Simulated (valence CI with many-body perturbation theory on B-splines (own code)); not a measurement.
Rg XLVI: electric-dipole lines

Calculated by configuration interaction combined with many-body perturbation theory (CI+MBPT): six valence electrons over a frozen Dirac-Fock core [Kr] 4d10 4f14, a basis of 9 s, 9 p, 8 d, 6 f, 3 g, 1 h functions for each j, with the one-electron correlation potential Σ1, the two-electron term Σ2, the three-electron term Σ3, Breit, model QED; selected CI, second order for the rest, scaled by the run's own slope (own B-spline code, finite nucleus).

No measured spectrum was set against this ion. As an estimate, large intervals hold to a few tenths of a per cent, small ones and those within an open d or f shell to about a per cent. The list stops below the first excitations out of the core. The start configuration was taken from a lighter ion of the sequence.

Lines 1 to 27 of 27 in falling wavelength, among levels below 2892700 cm⁻¹, chosen from the strongest by gf and those to the six lowest levels. Wavelengths and rates use the calculated energies. Electric multipoles are in the length gauge with retardation, E1 and E2 with the static RPA response of the core. Weak lines are less certain than strong ones. Lines between different terms over intervals too small for the method are left out, as are lines whose strength nearly cancels. The highest levels of a list are the least certain.

Levels are named by their leading jj configuration (3d3/2^4 stands for four electrons in 3d with j = 3/2), which in mixed levels can hold well under half, so a name can repeat and another be missing.

| λ vac (Å) | Upper | Lower | A (s⁻¹) | S (a.u.) with core polarisation | S without |
| --- | --- | --- | --- | --- | --- |
| 509.3 | (5s^2 5p1/2 5p3/2^3) J=1 | (5s^2 5p1/2^2 5p3/2 5d5/2) J=1 | 6.42e+03 | 1.26e-06 | 1.33e-06 |
| 446.1 | (5s^2 5p1/2 5p3/2^3) J=2 | (5s^2 5p1/2^2 5p3/2 5d5/2) J=1 | 1.77e+05 | 3.88e-05 | 4.63e-05 |
| 400.2 | (5s^2 5p1/2 5p3/2^3) J=2 | (5s^2 5p1/2^2 5p3/2 5d5/2) J=3 | 4.17e+04 | 6.60e-06 | 7.77e-06 |
| 343.4 | (5s^2 5p1/2 5p3/2^3) J=1 | (5s^2 5p1/2^2 5p3/2 5d5/2) J=2 | 6.81e+05 | 4.08e-05 | 4.97e-05 |
| 313.5 | (5s^2 5p1/2 5p3/2^3) J=2 | (5s^2 5p1/2^2 5p3/2 5d5/2) J=2 | 1.37e+06 | 1.04e-04 | 1.25e-04 |
| 155.8 | (5s^2 5p1/2 5p3/2^3) J=1 | (5s^2 5p1/2^2 5p3/2 5d3/2) J=1 | 8.94e+04 | 5.01e-07 | 9.51e-07 |
| 153.9 | (5s^2 5p1/2 5p3/2^3) J=1 | (5s^2 5p1/2^2 5p3/2 5d3/2) J=0 | 2.08e+06 | 1.12e-05 | 1.27e-05 |
| 149.8 | (5s^2 5p1/2 5p3/2^3) J=2 | (5s^2 5p1/2^2 5p3/2 5d3/2) J=3 | 2.62e+06 | 2.18e-05 | 2.37e-05 |
| 149.7 | (5s^2 5p1/2 5p3/2^3) J=1 | (5s^2 5p1/2^2 5p3/2 5d3/2) J=2 | 2.00e+06 | 9.91e-06 | 1.15e-05 |
| 149.4 | (5s^2 5p1/2 5p3/2^3) J=2 | (5s^2 5p1/2^2 5p3/2 5d3/2) J=1 | 7.51e+06 | 6.17e-05 | 7.55e-05 |
| 143.7 | (5s^2 5p1/2 5p3/2^3) J=2 | (5s^2 5p1/2^2 5p3/2 5d3/2) J=2 | 7.66e+05 | 5.61e-06 | 7.81e-06 |
| 113.8 | (5s^2 5p1/2^2 5d3/2^2) J=2 | (5s^2 5p1/2^2 5p3/2 5d5/2) J=1 | 1.63e+08 | 5.94e-04 | 6.50e-04 |
| 110.5 | (5s^2 5p1/2^2 5d3/2^2) J=2 | (5s^2 5p1/2^2 5p3/2 5d5/2) J=3 | 1.22e+08 | 4.07e-04 | 4.59e-04 |
| 106.4 | (5s^2 5p1/2^2 5d3/2^2) J=0 | (5s^2 5p1/2^2 5p3/2 5d5/2) J=1 | 9.18e+07 | 5.45e-05 | 5.97e-05 |
| 102.7 | (5s^2 5p1/2^2 5d3/2^2) J=2 | (5s^2 5p1/2^2 5p3/2 5d5/2) J=2 | 1.95e+07 | 5.21e-05 | 6.06e-05 |
| 77.34 | (5s^2 5p1/2^2 5p3/2 5d3/2) J=1 | (5s^2 5p1/2^2 5p3/2^2) J=0 | 2.29e+10 | 1.57e-02 | 1.75e-02 |
| 75.64 | (5s^2 5p1/2^2 5d3/2^2) J=2 | (5s^2 5p1/2^2 5p3/2 5d3/2) J=3 | 2.80e+10 | 2.99e-02 | 3.35e-02 |
| 75.52 | (5s^2 5p1/2^2 5d3/2^2) J=2 | (5s^2 5p1/2^2 5p3/2 5d3/2) J=1 | 3.59e+10 | 3.82e-02 | 4.26e-02 |
| 75.26 | (5s^2 5p1/2^2 5p3/2 5d3/2) J=2 | (5s^2 5p1/2^2 5p3/2^2) J=2 | 3.45e+10 | 3.63e-02 | 4.06e-02 |
| 74.04 | (5s^2 5p1/2^2 5d3/2^2) J=2 | (5s^2 5p1/2^2 5p3/2 5d3/2) J=2 | 3.74e+10 | 3.75e-02 | 4.19e-02 |
| 73.79 | (5s^2 5p1/2^2 5p3/2 5d3/2) J=1 | (5s^2 5p1/2^2 5p3/2^2) J=2 | 6.31e+10 | 3.75e-02 | 4.19e-02 |
| 73.68 | (5s^2 5p1/2^2 5p3/2 5d3/2) J=3 | (5s^2 5p1/2^2 5p3/2^2) J=2 | 6.98e+09 | 9.64e-03 | 1.08e-02 |
| 72.17 | (5s^2 5p1/2^2 5d3/2^2) J=0 | (5s^2 5p1/2^2 5p3/2 5d3/2) J=1 | 1.28e+11 | 2.38e-02 | 2.66e-02 |
| 58.63 | (5s^2 5p1/2^2 5p3/2 5d5/2) J=2 | (5s^2 5p1/2^2 5p3/2^2) J=2 | 5.05e+11 | 2.51e-01 | 2.80e-01 |
| 57.53 | (5s^2 5p1/2^2 5p3/2 5d5/2) J=1 | (5s^2 5p1/2^2 5p3/2^2) J=0 | 8.00e+11 | 2.25e-01 | 2.51e-01 |
| 56.35 | (5s^2 5p1/2^2 5p3/2 5d5/2) J=3 | (5s^2 5p1/2^2 5p3/2^2) J=2 | 1.45e+12 | 8.94e-01 | 9.97e-01 |
| 55.54 | (5s^2 5p1/2^2 5p3/2 5d5/2) J=1 | (5s^2 5p1/2^2 5p3/2^2) J=2 | 8.86e+10 | 2.25e-02 | 2.52e-02 |

Run time: the run behind this took 7.7 min of wall time on one thread of Intel Xeon at 2.3 GHz. The host was shared with other jobs.
